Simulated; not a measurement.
A set of 12 reactions (redistribution), with CCSD(T)/CBS values in kJ/mol:

```
                                                                                         reaction     ΔE
          `[AlH2][O][SiH2][SiH3]` + `F[SiH2]OC[SeH]` → `F[SiH2]O[SiH2][SiH3]` + `[AlH2][O]C[SeH]`  -14.8
`C[N](C)[Sc]([F])[N](C)C` + `CS[SiH](N)[SiH3]` → `C[N](C)[Sc]([NH2])[N](C)C` + `CS[SiH](F)[SiH3]`   50.4
                         `B[SiH]([GeH3])C#N` + `CB(N)[SiH3]` → `B[SiH2][GeH3]` + `CB(N)[SiH2]C#N`   -7.4
      `[OH][GeH]([Cl])[Br]` + `C[O][Al]([OH])[OH]` → `C[O][GeH]([OH])[Cl]` + `[OH][Al]([OH])[Br]`    5.5
                                   `N/C(F)=[CH]/[GeH3]` + `BC#CC` → `CC#[C][GeH3]` + `B/C=C(/N)F`  -22.9
                                `CN(C)N[Si](C)(C)C` + `C[SiH3]` → `C[Si](C)(C)C` + `CN(C)N[SiH3]`   11.4
                                     `C=N[SiH](C)F` + `C[S][AlH2]` → `C=N[SiH2]C` + `FC[S][AlH2]`  231.2
  `[Cl][Zr]([Cl])([Cl])[SeH]` + `C=CC(C)=[Se]` → `[CH3][Zr]([Cl])([Cl])[Cl]` + `C=CC(=[Se])[SeH]`  140.1
                            `BOC(O)[SiH3]` + `C[CH](F)[GeH3]` → `B[CH](F)[GeH3]` + `COC(O)[SiH3]`  180.0
         `[AlH2][O][SiH2][SiH3]` + `O[SiH2][GaH][OH]` → `O[SiH2][O][AlH2]` + `O[SiH2][GaH][SiH3]`  -58.6
                  `[OH][GeH]([Cl])[Br]` + `C[O][AlH][F]` → `[Cl][GeH2][Br]` + `C[O][Al]([OH])[F]`  -89.1
                                                `CC(Br)[TeH]` + `CCCBS` → `CCC[TeH]` + `CC(Br)BS`  -11.2
```

Calculated with an electronic-structure code (gas phase, PBE0-D4/def2-TZVP geometries, no zero-point term in ΔE). CCSD(T)/CBS is the MP2 limit (def2-TZVPP, def2-QZVPP) plus CCSD(T) − MP2 in def2-TZVPP, frozen cores. This one scheme is used for every species. Double bonds are as drawn, so ΔE can hold a change between cis and trans. Functionals use def2-TZVPP. B3LYP here is the variant with VWN-RPA as its local correlation; programs differ in this. def2 core potentials past Kr. For Br, Ga, Ge, Sc, Se, Te, Zr outer-core shells are correlated without core-valence functions, which leaves a few kJ/mol of doubt a bond. Scalar relativity is left out up to krypton. One conformer a species, not always the lowest. Close contacts that the SMILES don't draw, and that count in the energies: Se···Al 2.66 Å in `[AlH2][O]C[SeH]`; Al···F 2.00 Å in `FC[S][AlH2]`.

Q: Give the mean, mean absolute and largest difference (level minus CCSD(T)/CBS, kJ/mol) for: r2SCAN-D4, B3LYP-D4, ωB97M-V, PBE, r2SCAN, PBE0, B3LYP, MP2/def2-TZVPP, CCSD(T)/def2-TZVPP, HF/def2-QZVPP, MP2/def2-QZVPP, HF/CBS(def2), MP2/CBS(def2), CCSD/CBS(def2). (Estimate.)

A: the program gave:
```json
{"level": "r2SCAN-D4", "mean": "-1.3", "mean absolute": "4.5", "largest": "-10.4"}
{"level": "B3LYP-D4", "mean": "1.0", "mean absolute": "3.6", "largest": "9.2"}
{"level": "ωB97M-V", "mean": "-0.3", "mean absolute": "3.5", "largest": "-7.4"}
{"level": "PBE", "mean": "-1.7", "mean absolute": "7.2", "largest": "-15.9"}
{"level": "r2SCAN", "mean": "-1.5", "mean absolute": "4.4", "largest": "-10.3"}
{"level": "PBE0", "mean": "-1.2", "mean absolute": "4.3", "largest": "-10.7"}
{"level": "B3LYP", "mean": "0.2", "mean absolute": "3.5", "largest": "10.3"}
{"level": "MP2/def2-TZVPP", "mean": "0.8", "mean absolute": "1.8", "largest": "-5.4"}
{"level": "CCSD(T)/def2-TZVPP", "mean": "-0.3", "mean absolute": "1.7", "largest": "-4.6"}
{"level": "HF/def2-QZVPP", "mean": "1.5", "mean absolute": "7.5", "largest": "17.7"}
{"level": "MP2/def2-QZVPP", "mean": "1.0", "mean absolute": "1.8", "largest": "6.4"}
{"level": "HF/CBS(def2)", "mean": "1.5", "mean absolute": "7.5", "largest": "17.8"}
{"level": "MP2/CBS(def2)", "mean": "1.1", "mean absolute": "1.9", "largest": "8.1"}
{"level": "CCSD/CBS(def2)", "mean": "0.3", "mean absolute": "1.6", "largest": "4.1"}
```

The largest T1 diagnostic in the set is 0.016, for `C=CC(=[Se])[SeH]` (customary mark 0.02).

CCSD(T)/CBS is a level of theory with its own doubt, and the functionals carry their triple-zeta basis error, so these figures describe this set and don't rank the functionals.

Wall times of runs on species here (5 to 24 atoms): PBE0-D4/def2-TZVPP single point (46 runs), 0.7 to 8 s each on 2 to 4 threads, plus one NVIDIA H100 GPU for 5 of the runs; B3LYP-D4/def2-TZVPP single point (46 runs), 0.9 to 12 s each on 2 to 4 threads, plus one NVIDIA H100 GPU for 5 of the runs; wB97M-V/def2-TZVPP single point (46 runs), 2.7 to 26 s each on 2 to 4 threads, plus one NVIDIA H100 GPU for 5 of the runs; CCSD(T)/def2-QZVPP single point (2 runs), 14 to 19 s each on one NVIDIA H100 GPU, with 2 threads; PBE0-D4/def2-TZVP relaxation (46 runs), 2.9 s to 3.7 min each on 2 to 4 threads, plus one NVIDIA H100 GPU for 6 of the runs; PBE0-D4/def2-TZVP vibrational analysis (31 runs), 18 s to 5.1 min each on 2 to 4 threads, plus one NVIDIA H100 GPU for one of the runs. They ran on various AMD EPYC, Arm Neoverse and Intel Xeon processors (where recorded). Some hosts and some GPUs were shared, so the times are rough. The program was a development build.
